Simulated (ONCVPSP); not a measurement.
# Building the ONCV potential for radium (PBEsol, fully relativistic).

```
Element                 : Ra (Z = 88)
Generator               : ONCVPSP 4.0.1
Type                    : optimised norm-conserving Vanderbilt (ONCV)
Functional              : PBEsol
Relativity              : fully relativistic
Frozen core             : [Xe] 4f14 5d10
Valence charge          : 10
Reference configuration : 6s2 6p6 7s1 (charge +1)
Partial waves           : 6s+7s: rc 3.10 bohr, ncon 4, nbas 9, qcut 3.3 1/bohr, 2 projectors; 6p: rc 3.45 bohr, ncon 4, nbas 8, qcut 4.4 1/bohr, 2 projectors, debl 0.4 Ha; d scattering state at 0.14 Ha: rc 3.50 bohr, ncon 3, nbas 6, qcut 3 1/bohr, 2 projectors, debl 1.2 Ha
Local potential         : polynomial inside 2.25 bohr (lpopt 5, dvloc0 0 Ha)
Core correction         : polynomial model core, fcfact 0.35
```

Open shells are filled in proportion to 2j + 1.

In the p channel the program set the typed energies aside and used -0.761, 0.250 Ha (j = l + 1/2; the other j can differ). In the d channel the program set the typed energies aside and used 0.050, 1.250 Ha (j = l + 1/2; the other j can differ).

All-electron outer shells of the reference configuration (PBEsol, scalar-relativistic, ld1.x):

```json
{"shell": "6s", "level (eV)": "-40.73", "outermost node (bohr)": "0.86", "outermost maximum (bohr)": "1.51"}
{"shell": "6p", "level (eV)": "-22.24", "outermost node (bohr)": "0.98", "outermost maximum (bohr)": "1.84"}
{"shell": "7s", "level (eV)": "-7.71", "outermost node (bohr)": "1.98", "outermost maximum (bohr)": "3.80"}
```

Estimate the cutoffs (Ha) at which the residual kinetic energy of the hardest occupied pseudo-wave falls to 1 and 0.1 mHa per electron.

4.7 Ha and 5.8 Ha.

What does a ghost test show?

No bound ghost flagged; GHOST(+) flagged for s at 37.8 eV.

Which valence shell sets the plane-wave cutoff?

6p: 5 Ha for 1 mHa per electron, against 3 Ha for 7s.

Tests: 6s2 6p6 7s2; 6s2 6p6 7s0; 6s2 6p6 7s1.5; 6s2 6p6 6d0.5 7s1.5. Which has the largest error in its energy relative to the reference configuration, and how large is it?

6s2 6p6 7s0, with -2.3 meV (all-electron minus pseudo) on +10.06 eV.

The ONCVPSP run behind this took 9.4 s on one thread (processor not recorded).
